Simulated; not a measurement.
Values are calculated unless marked as measured or tabulated.
Fm83+, 17 electrons, occupied as [Ne] 3s2 3p5. Code: a radial shooting solver on a logarithmic mesh with Libxc functionals. Model: scalar-relativistic Kohn-Sham, PBE, spin-unpolarised, spherical densities, point nucleus.

Normalised radial functions P(r) = r R(r), r in bohr:

r,2s,2p,3s
0.0009499,1.4832,0.0505,0.7604
0.001179,1.6686,0.0708,0.8544
0.001452,1.8557,0.0980,0.9486
0.001802,2.0528,0.1371,1.0469
0.002236,2.2430,0.1914,1.1404
0.002753,2.4063,0.2632,1.2184
0.003417,2.5358,0.3652,1.2764
0.00424,2.5981,0.5040,1.2965
0.005221,2.5636,0.6827,1.2632
0.006479,2.3913,0.9272,1.1533
0.008042,2.0391,1.2440,0.9453
0.009901,1.4950,1.6262,0.6351
0.01229,0.6973,2.1056,0.1924
0.01525,-0.3262,2.6566,-0.3580
0.01878,-1.4668,3.2226,-0.9421
0.0233,-2.6886,3.7838,-1.5090
0.02892,-3.7599,4.2227,-1.8893
0.03561,-4.4412,4.4215,-1.9139
0.0442,-4.6035,4.2950,-1.4395
0.05485,-4.1498,3.7874,-0.4222
0.06753,-3.2490,2.9971,0.9112
0.08382,-2.1188,2.0340,2.2776
0.104,-1.1206,1.1512,3.1327
0.1281,-0.4777,0.5381,3.1594
0.159,-0.1456,0.1860,2.4359
0.1973,-0.0304,0.0456,1.4109
0.2429,-0.0043,0.0079,0.6137
0.3015,-0.0003,0.0008,0.1772
0.3741,0.0000,0.0000,0.0321

2s: eigenvalue -35299 eV, 1 radial node at r = 0.0143 bohr, <r> = 0.0498 bohr, 90 % of the charge inside 0.0781 bohr. 2p: eigenvalue -29826 eV, 0 radial nodes, <r> = 0.0476 bohr, 90 % of the charge inside 0.0779 bohr. 3s: eigenvalue -13914.0 eV, 2 radial nodes at r = 0.0133, 0.0588 bohr, <r> = 0.123 bohr, 90 % of the charge inside 0.180 bohr.

Cost: the calculation behind this needed 0.06 s of wall time on one thread (processor not recorded).
